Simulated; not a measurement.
Task: These are the eigenvalues of the occupied orbitals of an atom or ion with whole-number occupations (eV). Calculated with a radial shooting solver on a logarithmic mesh with Libxc functionals: Dirac Kohn-Sham, PW91, spin-unpolarised, spherical densities, finite nucleus; Fermi nuclear charge, rms radius of each element as measured or else 0.836 A^(1/3) + 0.57 fm.

| orbital | eigenvalue |
|---|---|
| 1s1/2 | -112690.2 |
| 2s1/2 | -21003.84 |
| 2p1/2 | -20268.45 |
| 2p3/2 | -16642.66 |
| 3s1/2 | -5321.298 |
| 3p1/2 | -4982.490 |
| 3p3/2 | -4149.603 |
| 3d3/2 | -3603.165 |
| 3d5/2 | -3433.151 |
| 4s1/2 | -1384.825 |
| 4p1/2 | -1231.830 |
| 4p3/2 | -1015.865 |
| 4d3/2 | -769.4750 |
| 4d5/2 | -729.6188 |
| 4f5/2 | -406.1572 |
| 4f7/2 | -395.8792 |
| 5s1/2 | -345.3275 |
| 5p1/2 | -286.2817 |
| 5p3/2 | -235.7292 |
| 5d3/2 | -148.5767 |
| 5d5/2 | -141.0039 |
| 6p1/2 | -73.5583 |
| 6p3/2 | -63.3507 |
| 5f5/2 | -50.0275 |
| 7p1/2 | -28.8197 |

Which element is it, and in what charge state? The configuration may be excited. Open shells, if any, fill j = l - 1/2 first.

Result: Z = 91, protactinium, charge +4: Pa4+ in [Xe] 4f14 5d10 5f1 6p6 7p2. The list shows which subshells hold electrons but not how many an open one holds; the 1s level, -4141.3 hartree, gives Z - s = 91.0 by -(Z - s)^2/2, which with screening and relativity narrows Z to a few neighbours, and the depths of the outer levels then fix element, charge and occupations together.

Time and hardware: the calculation behind this took 0.27 s (wall time) on one thread (processor not recorded).
